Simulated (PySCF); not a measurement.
Isomers of C6H5NOS.

All values: PBE0/pcSseg-1 (PySCF) at GFN2-xTB geometries, gas phase, one conformer each.

**Question.** Rank by HOMO–LUMO gap, highest first.
A. `[OH:1][c:2]1[cH:3][nH:4][c:5]2[cH:6][cH:7][s:8][c:9]12` with H–O1–C2–C3 180°
B. `[OH:1][c:2]1[cH:3][c:4]2[nH:5][cH:6][cH:7][c:8]2[s:9]1` with H–O1–C2–C3 0°
C. `[CH:1]#[C:2][C@@H:3]1[CH2:4][C@@H:5]([C:6]#[N:7])[S@:8]1=[O:9]` with C2–C3–C4–C5 -142°, C3–C4–C5–C6 -91°, C4–C5–S8–O9 -124°, C2–C3–S8–C5 140°
D. `[O:1]=[S:2]=[N:3][c:4]1[cH:5][cH:6][cH:7][cH:8][cH:9]1` with S2–N3–C4–C5 179°

**Answer.** C (6.27 eV), B (5.67 eV), A (5.30 eV), D (4.33 eV).

**Question.** Rank by LUMO energy, lowest first.
A. `[CH:1]#[C:2][c:3]1[cH:4][c:5]([O:6][CH3:7])[s:8][n:9]1` with C4–C5–O6–C7 0°
B. `[OH:1][c:2]1[cH:3][nH:4][c:5]2[cH:6][cH:7][s:8][c:9]12` with H–O1–C2–C3 180°
C. `[OH:1][c:2]1[cH:3][c:4]2[nH:5][cH:6][cH:7][c:8]2[s:9]1` with H–O1–C2–C3 0°
D. `[O:1]=[S:2]=[N:3][c:4]1[cH:5][cH:6][cH:7][cH:8][cH:9]1` with S2–N3–C4–C5 179°

**Answer.** D (-2.83 eV), A (-1.14 eV), B (-0.25 eV), C (0.29 eV).

**Question.** Rank by the lowest IAO charge on any atom, lowest value first.
A. `[CH:1]#[C:2][C@@H:3]1[CH2:4][C@@H:5]([C:6]#[N:7])[S@:8]1=[O:9]` with C2–C3–C4–C5 -142°, C3–C4–C5–C6 -91°, C4–C5–S8–O9 -124°, C2–C3–S8–C5 140°
B. `[OH:1][c:2]1[cH:3][nH:4][c:5]2[cH:6][cH:7][s:8][c:9]12` with H–O1–C2–C3 180°
C. `[O:1]=[S:2]=[N:3][c:4]1[cH:5][cH:6][cH:7][cH:8][cH:9]1` with S2–N3–C4–C5 179°
D. `[CH:1]#[C:2][c:3]1[cH:4][c:5]([O:6][CH3:7])[s:8][n:9]1` with C4–C5–O6–C7 0°

**Answer.** A (-0.819 e), C (-0.786 e), B (-0.482 e), D (-0.461 e).

All values together:

| SMILES | μ (D) | HOMO (eV) | LUMO (eV) | lowest IAO charge (e) | highest IAO charge (e) | lowest Hirshfeld charge (e) | highest Hirshfeld charge (e) |
| --- | --- | --- | --- | --- | --- | --- | --- |
| Oc1c[nH]c2ccsc12 | 2.07 | -5.55 | -0.25 | -0.482 (O) | +0.368 (H) | -0.199 (O) | +0.177 (H) |
| Oc1cc2[nH]ccc2s1 | 3.74 | -5.38 | 0.29 | -0.466 (O) | +0.373 (H) | -0.190 (O) | +0.189 (H) |
| O=S=Nc1ccccc1 | 2.31 | -7.17 | -2.83 | -0.786 (O) | +1.178 (S) | -0.282 (O) | +0.367 (S) |
| C#Cc1cc(OC)sn1 | 4.12 | -6.93 | -1.14 | -0.461 (N) | +0.498 (S) | -0.200 (N) | +0.164 (S) |
| C#C[C@@H]1C[C@@H](C#N)[S@]1=O | 5.67 | -7.43 | -1.15 | -0.819 (O) | +1.080 (S) | -0.311 (O) | +0.368 (S) |

Conformers: `[OH:1][c:2]1[cH:3][nH:4][c:5]2[cH:6][cH:7][s:8][c:9]12` with H–O1–C2–C3 180°; `[OH:1][c:2]1[cH:3][c:4]2[nH:5][cH:6][cH:7][c:8]2[s:9]1` with H–O1–C2–C3 0°; `[O:1]=[S:2]=[N:3][c:4]1[cH:5][cH:6][cH:7][cH:8][cH:9]1` with S2–N3–C4–C5 179°; `[CH:1]#[C:2][c:3]1[cH:4][c:5]([O:6][CH3:7])[s:8][n:9]1` with C4–C5–O6–C7 0°; `[CH:1]#[C:2][C@@H:3]1[CH2:4][C@@H:5]([C:6]#[N:7])[S@:8]1=[O:9]` with C2–C3–C4–C5 -142°, C3–C4–C5–C6 -91°, C4–C5–S8–O9 -124°, C2–C3–S8–C5 140°.

Timing: 5 timed runs behind this (PBE0/pcSseg-1 NMR shielding; inputs of 14 atoms) needed 23 to 34 s of wall time each (median 25 s), on one thread of Arm Neoverse V1 or Intel Xeon Platinum 8259CL (where recorded). Some hosts were shared with other jobs.
